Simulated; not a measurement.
Consider the germylene formation by 1,1-elimination: `C=[CH][GeH2][SiH3]` → `C=C[SiH3]` + `[GeH2]`.

Gas-phase electronic energies from the program, PBE0-D4/def2-TZVP geometries. CCSD(T)/CBS is the MP2 limit (def2-TZVPP, def2-QZVPP) plus CCSD(T) − MP2 in def2-TZVPP, frozen cores. DFT in def2-TZVPP. For Ge outer-core shells are correlated without core-valence functions, which leaves a few kJ/mol of doubt a bond. Scalar relativity is left out up to krypton. One conformer a species, not always the lowest.

(1) Is it downhill or uphill in electronic energy at CCSD(T)/CBS, and by how much? (An estimate is asked.)

(2) What do these levels give: ωB97M-V, B2PLYP, PBE, MP2/def2-TZVPP, CCSD/def2-TZVPP, CCSD(T)/def2-TZVPP? (Best estimate.)

Largest T1 diagnostic among the species: 0.012.

Answers

(1) Computed: Uphill: ΔE = +42.1 kcal/mol.

(2) Computed: ωB97M-V 38.7, B2PLYP 38.9, PBE 40.9, MP2/def2-TZVPP 46.4, CCSD/def2-TZVPP 41.5, CCSD(T)/def2-TZVPP 43.0 kcal/mol.

In def2-TZVPP, CCSD(T) changes the Hartree–Fock value by +10.6 kcal/mol (the triples alone add +1.5 kcal/mol) and MP2 changes it by +14.0 kcal/mol. From PBE to PBE0 (25 % exact exchange), in def2-TZVPP and without D4, ΔE moves by +1.8 kcal/mol.

Wall-clock times of runs on species here (3 to 12 atoms): PBE0-D4/def2-TZVPP single point (3 runs), 0.55 to 3.3 s each on 2 to 4 threads; PBE0-D4/def2-TZVP vibrational analysis (2 runs), 3 to 65 s each on 2 threads. The processor was Intel Xeon Platinum 8259CL (where recorded). Some hosts were shared with other jobs. The program was a development build.
